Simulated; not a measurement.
Species: the mendelevium ion Md10+. Configuration: [Rn] 5f2 6d1 7s2 (not the ground configuration). All-electron calculation, Dirac Kohn-Sham, PBE, spin-unpolarised, spherical densities, finite nucleus; open shells fill j = l - 1/2 first; Fermi nuclear charge, rms radius 5.89 fm (estimated from 0.836 A^(1/3) + 0.57 fm). Program: a radial shooting solver on a logarithmic mesh with Libxc functionals.

Unscreened Slater integrals over Kohn-Sham orbitals (cm^-1). Large and small components are both included. Empty in this configuration: 5f7/2.

integral          value
F0(7s1/2,7s1/2)  100440
F0(7s1/2,6d3/2)  112170
G2(7s1/2,6d3/2)   27414
F0(7s1/2,6p3/2)  115870
G1(7s1/2,6p3/2)   15923
F0(7s1/2,5f5/2)  125270
G3(7s1/2,5f5/2)  8411.0
F0(7s1/2,5f7/2)  125020
G3(7s1/2,5f7/2)  8545.5
F0(6d3/2,6d3/2)  135420
F2(6d3/2,6d3/2)   74012
F0(6d3/2,6p3/2)  143530
F2(6d3/2,6p3/2)   77092
G1(6d3/2,6p3/2)   94619
G3(6d3/2,6p3/2)   60689
F0(6d3/2,5f5/2)  161290
F2(6d3/2,5f5/2)   60079
G1(6d3/2,5f5/2)   21550
G3(6d3/2,5f5/2)   20502
F0(6d3/2,5f7/2)  160830
F2(6d3/2,5f7/2)   60737
G3(6d3/2,5f7/2)   21199
G5(6d3/2,5f7/2)   17535
F0(6p3/2,6p3/2)  154080
F2(6p3/2,6p3/2)   84869
F0(6p3/2,5f5/2)  178350
F2(6p3/2,5f5/2)   74537
G2(6p3/2,5f5/2)   32743
G4(6p3/2,5f5/2)   27386
F0(6p3/2,5f7/2)  177750
F2(6p3/2,5f7/2)   75215
G2(6p3/2,5f7/2)   34095
G4(6p3/2,5f7/2)   28309
F0(5f5/2,5f5/2)  239590
F2(5f5/2,5f5/2)  123960
F4(5f5/2,5f5/2)   83378
F0(5f5/2,5f7/2)  237820
F2(5f5/2,5f7/2)  123070
F4(5f5/2,5f7/2)   82777
G2(5f5/2,5f7/2)  122800
G4(5f5/2,5f7/2)   82625
G6(5f5/2,5f7/2)   61688
F0(5f7/2,5f7/2)  236100
F2(5f7/2,5f7/2)  122260
F4(5f7/2,5f7/2)   82253
F6(5f7/2,5f7/2)   61410

Run time: the run behind this took 0.2 s of wall time on one thread of AMD EPYC 7R43. The host was shared, so the time is rough.
